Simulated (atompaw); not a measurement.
**Pseudopotential generation for hydrogen: PAW (atompaw), PBE, non-relativistic.**

atompaw 4.2.0.5 was run on this input:

```
H 1
GGA-PBE loggrid 1500 logderivrange -2 5 176
1 0 0 0 0 0
1 0 1
0 0 0
v
1
1.35 1.15 1.30 0.75
y
0.05
n
y
-0.15
y
1.95
n
custom polynom gramschmidtortho gaussian
bessel
1.35
1.35
1.35
1.35
PWSCFOUT
UPFDX 0.0125d0 UPFXMIN -7.d0 UPFZMESH 1.d0
END
```

Command:

```bash
atompaw < H.input > H.log
```

The program printed (summary file):

```
Completed calculations for H (AE)

 Exchange-correlation type: GGA, Perdew-Burke-Ernzerhof

 Radial integration grid is logarithmic
 r0 =   6.3033849E-03 h =   6.3033849E-03   n =      1500 rmax =   8.0000000E+01

 Non-relativistic calculation

 AEatom converged in  19 iterations
   nz     =   1.00
   delta  =       1.128541334688E-17

 All Electron Orbital energies:
  n  l      occupancy      energy
  1  0      1.0000000E+00 -4.7719980E-01

 Total energy
   Total                    :       -0.91785719453903

 ---
 Completed calculations for H (SC)

 Exchange-correlation type: GGA, Perdew-Burke-Ernzerhof

 Radial integration grid is logarithmic
 r0 =   6.3033849E-03 h =   6.3033849E-03   n =      1500 rmax =   8.0000000E+01

 Non-relativistic calculation

 SCatom converged in   1 iterations
   nz     =   1.00
   delta  =       1.626250869595E-19

 Valence Electron Orbital energies:
  n  l      occupancy      energy
   1  0      1.0000000E+00 -4.7719980E-01

 Total energy
   Total                    :       -0.91785719449779
   Valence                  :       -0.91785719449779

 PAW parameters:
       lmax =            1
         rc =    1.3487155225380127
        irc =          853
   rc_shape =    1.1438869085454759
    rc_vloc =    1.2984252790323771
    rc_core =   0.74766911377562206
   Vloc: truncated form - Vps(r)=A.sin(qr)/r for r<rc
   Projector type: polynomial pseudization + Gram-Schmidt ortho.
   Gaussian compensation charge shape with gausstol =   1.0000E-04

 Number of basis functions     4
 No.   n  nodes  l      Energy         Cp coeff         Occ
  1    1    0    0   -0.4771998E+00  0.1000000E+01  0.1000000E+01
  2  999    1    0    0.5000000E-01 -0.7855460E-05  0.0000000E+00
  3  999    0    1   -0.1500000E+00  0.1000000E+01  0.0000000E+00
  4  999    1    1    0.1950000E+01  0.1086046E-03  0.0000000E+00

 Eigenvalues of overlap operator (in the basis of projectors):
    1        2.17979721E-01
    2        2.88364071E-01
    3        6.17832459E+00
    4        1.07403145E+01

 Orbital leakage outside PAW augmentation regions
   orb  is_core?  %out_of_sphere
   1 0    F          53.76

 Summary of PAW energies
   Total valence energy     :     -0.91785768744427
   Smooth energy            :      1.48447808452069
   One center               :     -2.40233577196497
   Smooth kinetic           :      0.75351113134175
   Vloc energy              :      0.23644441506382
   Smooth exch-corr         :     -0.46394123243394
   One-center xc            :     -0.03877941731113
```

The run took about 0.17 s on one core of a shared server CPU.
